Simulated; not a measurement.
Ta3+, 70 electrons, occupied as [Kr] 4d10 4f14 5s2 5p5 5d2 6p1 (not the ground configuration). Method: Dirac Kohn-Sham, XLYP, spin-unpolarised, spherical densities, finite nucleus; open shells fill j = l - 1/2 first; Fermi nuclear charge, rms radius 5.3507 fm; computed with a radial shooting solver on a logarithmic mesh with Libxc functionals.

Normalised radial functions P(r) = r R(r) (large component), r in bohr:

r	5s1/2	4f7/2
0.001998	0.1027	0.0000
0.002708	0.1249	0.0000
0.00367	0.1482	0.0000
0.004974	0.1698	0.0000
0.006741	0.1845	0.0000
0.009136	0.1844	0.0000
0.01238	0.1587	0.0002
0.01678	0.0961	0.0005
0.02274	-0.0086	0.0014
0.03082	-0.1428	0.0041
0.04177	-0.2613	0.0115
0.05661	-0.2840	0.0305
0.07673	-0.1343	0.0752
0.1048	0.1742	0.1734
0.1421	0.4102	0.3507
0.1925	0.2816	0.6218
0.2609	-0.2278	0.9437
0.3536	-0.6118	1.2004
0.4793	-0.3118	1.2599
0.6495	0.5062	1.0920
0.8803	1.0929	0.7889
1.193	1.0213	0.4724
1.617	0.5595	0.2271
2.191	0.1803	0.0828
2.97	0.0310	0.0208
4.025	0.0024	0.0031
5.455	0.0001	0.0002
7.393	0.0000	0.0000
10.02	0.0000	0.0000

5s1/2: eigenvalue -107.11 eV, 4 radial nodes at r = 0.0223, 0.0889, 0.231, 0.543 bohr, <r> = 1.09 bohr, 90 % of the charge inside 1.56 bohr. 4f7/2: eigenvalue -58.759 eV, 0 radial nodes, <r> = 0.638 bohr, 90 % of the charge inside 1.07 bohr.

Run time: the run behind this took 0.18 s (wall time) on one thread (processor not recorded).
